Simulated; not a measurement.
Q: Ionisation ladder of berkelium, from Bk XXIII to Bk XLIV. Each ion is in the ground configuration listed by NIST, and IE = E(next ion) - E(this ion). All-electron calculation, scalar-relativistic Kohn-Sham, r2SCAN, spin-polarised, spherical densities, finite nucleus; open shells are filled with parallel spins first (spin-orbit coupling, left out, can overturn this in heavy ions); meta-GGA in the generalised Kohn-Sham scheme; Fermi nuclear charge, rms radius 5.82 fm (estimated from 0.836 A^(1/3) + 0.57 fm). Program: a radial shooting solver on a logarithmic mesh with Libxc functionals.

| species | configuration | IE, Delta-SCF (eV) | -e(HOMO) (eV) | HOMO | <r> HOMO (bohr) |
|---|---|---|---|---|---|
| Bk XXIII | [Xe] 4f14 5d7 | ? | 579.61 | 5d down | 0.713 |
| Bk XXIV | [Xe] 4f14 5d6 | 624.09 | 609.61 | 5d down | 0.706 |
| Bk XXV | [Xe] 4f14 5d5 | 665.78 | 650.59 | 5d up | 0.700 |
| Bk XXVI | [Xe] 4f14 5d4 | 697.27 | 681.96 | 5d up | 0.694 |
| Bk XXVII | [Xe] 4f14 5d3 | 729.05 | 713.61 | 5d up | 0.688 |
| Bk XXVIII | [Xe] 4f14 5d2 | 761.04 | 745.53 | 5d up | 0.682 |
| Bk XXIX | [Xe] 4f14 5d1 | 793.02 | 777.60 | 5d up | 0.676 |
| Bk XXX | [Xe] 4f14 | 980.85 | 964.41 | 5p | 0.622 |
| Bk XXXI | [Kr] 4d10 4f14 5s2 5p5 | ? | 998.87 | 5p down | 0.618 |
| Bk XXXII | [Kr] 4d10 4f14 5s2 5p4 | 1048.6 | 1032.8 | 5p down | 0.614 |
| Bk XXXIII | [Kr] 4d10 4f14 5s2 5p3 | 1095.9 | 1079.0 | 5p up | 0.610 |
| Bk XXXIV | [Kr] 4d10 4f14 5s2 5p2 | 1131.0 | 1114.4 | 5p up | 0.606 |
| Bk XXXV | [Kr] 4d10 4f14 5s2 5p1 | 1165.5 | 1149.3 | 5p up | 0.602 |
| Bk XXXVI | [Kr] 4d10 4f14 5s2 | 1361.0 | 1343.8 | 5s | 0.552 |
| Bk XXXVII | [Kr] 4d10 4f14 5s1 | ? | 1386.7 | 5s up | 0.549 |
| Bk XXXVIII | [Kr] 4d10 4f14 | 1673.2 | 1639.5 | 4f | 0.307 |
| Bk XXXIX | [Kr] 4d10 4f13 | ? | 1708.5 | 4f down | 0.304 |
| Bk XL | [Kr] 4d10 4f12 | 1813.0 | 1778.4 | 4f down | 0.301 |
| Bk XLI | [Kr] 4d10 4f11 | 1884.2 | 1849.2 | 4f down | 0.298 |
| Bk XLII | [Kr] 4d10 4f10 | 1956.3 | 1920.9 | 4f down | 0.296 |
| Bk XLIII | [Kr] 4d10 4f9 | 2029.2 | 1993.4 | 4f down | 0.293 |
| Bk XLIV | [Kr] 4d10 4f8 | 2102.9 | 2066.8 | 4f down | 0.291 |

Estimate the withheld Delta-SCF values.

A: Bk XXIII: 594.19 eV (NIST 590); Bk XXXI: 1015.0 eV (NIST 1000); Bk XXXVII: 1404.1 eV (NIST 1410); Bk XXXIX: 1742.6 eV (NIST 1630).

Run times: 23 timed runs behind this needed 0.22 to 0.33 s of wall time each (median 0.28 s), on one thread (processor not recorded).
